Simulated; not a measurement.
The einsteinium ion Es49+, configuration [Kr] 4d10 4f4.

All-electron calculation, scalar-relativistic Kohn-Sham, OLYP, spin-polarised, spherical densities, point nucleus; open shells are filled with parallel spins first (spin-orbit coupling, left out, can overturn this in heavy ions). Program: a radial shooting solver on a logarithmic mesh with Libxc functionals.

Energy parts (hartree):
part                       energy
total                 -32254.3025
kinetic                39733.4301
electron-nucleus      -78776.4698
Hartree                 7242.7859
exchange-correlation    -454.0488

Orbitals (lengths in bohr, moments of r in powers of bohr; r(max) is where P^2 peaks; r(90%) holds 90 % of the orbital's charge):
[
 {"orbital": "1s up", "occ.": "1", "eigenvalue (hartree)": "-5205.261", "r(max)": "0.007035", "<r^2>": "0.0002103", "r(90%)": "0.0227", "<r^4>": "1.301e-07"},
 {"orbital": "1s down", "occ.": "1", "eigenvalue (hartree)": "-5205.261", "r(max)": "0.007035", "<r^2>": "0.0002103", "r(90%)": "0.0227", "<r^4>": "1.301e-07"},
 {"orbital": "2s up", "occ.": "1", "eigenvalue (hartree)": "-1069.503", "r(max)": "0.04287", "<r^2>": "0.003112", "r(90%)": "0.0801", "<r^4>": "0.00001714"},
 {"orbital": "2s down", "occ.": "1", "eigenvalue (hartree)": "-1069.489", "r(max)": "0.04287", "<r^2>": "0.003112", "r(90%)": "0.0801", "<r^4>": "0.00001714"},
 {"orbital": "2p up", "occ.": "3", "eigenvalue (hartree)": "-877.7912", "r(max)": "0.03757", "<r^2>": "0.002916", "r(90%)": "0.0799", "<r^4>": "0.00001705"},
 {"orbital": "2p down", "occ.": "3", "eigenvalue (hartree)": "-877.7773", "r(max)": "0.03756", "<r^2>": "0.002915", "r(90%)": "0.0799", "<r^4>": "0.00001704"},
 {"orbital": "3s up", "occ.": "1", "eigenvalue (hartree)": "-337.1448", "r(max)": "0.1218", "<r^2>": "0.01980", "r(90%)": "0.193", "<r^4>": "0.0005900"},
 {"orbital": "3s down", "occ.": "1", "eigenvalue (hartree)": "-336.8499", "r(max)": "0.1218", "<r^2>": "0.01977", "r(90%)": "0.193", "<r^4>": "0.0005885"},
 {"orbital": "3p up", "occ.": "3", "eigenvalue (hartree)": "-284.6590", "r(max)": "0.1266", "<r^2>": "0.02186", "r(90%)": "0.205", "<r^4>": "0.0007433"},
 {"orbital": "3p down", "occ.": "3", "eigenvalue (hartree)": "-284.3327", "r(max)": "0.1265", "<r^2>": "0.02183", "r(90%)": "0.205", "<r^4>": "0.0007411"},
 {"orbital": "3d up", "occ.": "5", "eigenvalue (hartree)": "-245.1323", "r(max)": "0.1038", "<r^2>": "0.01825", "r(90%)": "0.193", "<r^4>": "0.0005724"},
 {"orbital": "3d down", "occ.": "5", "eigenvalue (hartree)": "-244.8784", "r(max)": "0.1037", "<r^2>": "0.01821", "r(90%)": "0.193", "<r^4>": "0.0005700"},
 {"orbital": "4s up", "occ.": "1", "eigenvalue (hartree)": "-143.2269", "r(max)": "0.2642", "<r^2>": "0.08300", "r(90%)": "0.386", "<r^4>": "0.009655"},
 {"orbital": "4s down", "occ.": "1", "eigenvalue (hartree)": "-142.8179", "r(max)": "0.2643", "<r^2>": "0.08315", "r(90%)": "0.386", "<r^4>": "0.009688"},
 {"orbital": "4p up", "occ.": "3", "eigenvalue (hartree)": "-124.9453", "r(max)": "0.2832", "<r^2>": "0.09569", "r(90%)": "0.416", "<r^4>": "0.01297"},
 {"orbital": "4p down", "occ.": "3", "eigenvalue (hartree)": "-124.5768", "r(max)": "0.2834", "<r^2>": "0.09589", "r(90%)": "0.416", "<r^4>": "0.01303"},
 {"orbital": "4d up", "occ.": "5", "eigenvalue (hartree)": "-109.4400", "r(max)": "0.2809", "<r^2>": "0.09782", "r(90%)": "0.426", "<r^4>": "0.01406"},
 {"orbital": "4d down", "occ.": "5", "eigenvalue (hartree)": "-109.0666", "r(max)": "0.2812", "<r^2>": "0.09811", "r(90%)": "0.427", "<r^4>": "0.01415"},
 {"orbital": "4f up", "occ.": "4", "eigenvalue (hartree)": "-95.22004", "r(max)": "0.2322", "<r^2>": "0.08310", "r(90%)": "0.403", "<r^4>": "0.01089"},
 {"orbital": "4f down", "occ.": "0", "eigenvalue (hartree)": "-94.75628", "r(max)": "0.2326", "<r^2>": "0.08348", "r(90%)": "0.404", "<r^4>": "0.01101"},
 {"orbital": "5s up", "occ.": "0", "eigenvalue (hartree)": "-77.81993", "r(max)": "0.4907", "<r^2>": "0.2629", "r(90%)": "0.675", "<r^4>": "0.09292"},
 {"orbital": "5s down", "occ.": "0", "eigenvalue (hartree)": "-77.64198", "r(max)": "0.4918", "<r^2>": "0.2640", "r(90%)": "0.676", "<r^4>": "0.09368"},
 {"orbital": "5p up", "occ.": "0", "eigenvalue (hartree)": "-70.15694", "r(max)": "0.5296", "<r^2>": "0.3039", "r(90%)": "0.727", "<r^4>": "0.1246"},
 {"orbital": "5p down", "occ.": "0", "eigenvalue (hartree)": "-70.01413", "r(max)": "0.5307", "<r^2>": "0.3053", "r(90%)": "0.728", "<r^4>": "0.1256"}
]

The highest occupied level is 4f up at -2591.1 eV. Spin moment in Bohr magnetons: 4.

Time and hardware: the calculation behind this took 0.23 s (wall time) on one thread (processor not recorded).
